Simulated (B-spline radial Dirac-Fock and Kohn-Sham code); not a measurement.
Two-hole binding energies of At²⁰⁺

System: astatine as At²⁰⁺, [Kr] 4d10 4f14 5s2 5p3.

Level of theory: ΔSCF Dirac-Fock with Breit, self-energy and vacuum polarisation, finite nucleus, configuration average; a radial finite-basis atomic code. U is the two-hole binding energy less the two single-hole energies, the effective repulsion of the holes after relaxation. Each two-hole energy is an average over J within one jj subconfiguration.

| holes | E(a) (eV) | E(b) (eV) | E(ab) (eV) | U (eV) |
| --- | --- | --- | --- | --- |
| 1s⁻¹ 2p1/2⁻¹ | 96214.1 | 17266.9 | 114032.4 | 551.4 |
| 2s⁻² | 17976.9 | 17976.9 | 36251.8 | 298.1 |
| 2p1/2⁻² | 17266.9 | 17266.9 | 34920.0 | 386.3 |
| 2s⁻¹ 2p3/2⁻¹ | 17976.9 | 14696.1 | 32934.8 | 261.8 |
| 2s⁻¹ 3p1/2⁻¹ | 17976.9 | 4478.9 | 22595.1 | 139.3 |
| 2p1/2⁻¹ 3s⁻¹ | 17266.9 | 4797.3 | 22197.9 | 133.7 |
| 2s⁻¹ 3d3/2⁻¹ | 17976.9 | 3382.2 | 21500.3 | 141.2 |
| 2p1/2⁻¹ 3d5/2⁻¹ | 17266.9 | 3260.8 | 20666.9 | 139.3 |
| 2p3/2⁻¹ 3s⁻¹ | 14696.1 | 4797.3 | ? | ? |
| 2p3/2⁻¹ 3p1/2⁻¹ | 14696.1 | 4478.9 | 19316.0 | 141.0 |
| 3p1/2⁻² | 4478.9 | 4478.9 | 9068.3 | 110.5 |
| 3d3/2⁻² | 3382.2 | 3382.2 | 6874.5 | 110.0 |
| 3d3/2⁻¹ 3d5/2⁻¹ | 3382.2 | 3260.8 | 6752.7 | 109.7 |
| 4d3/2⁻¹ 4d5/2⁻¹ | 992.9 | 964.9 | 2007.7 | 49.8 |

Problem. Give the missing two-hole energy and U.

Solution. E(ab) = 19623.3 eV and U = 129.9 eV.

Values without a named source are computed, but for edge energies of neutral atoms, which are taken from tables.
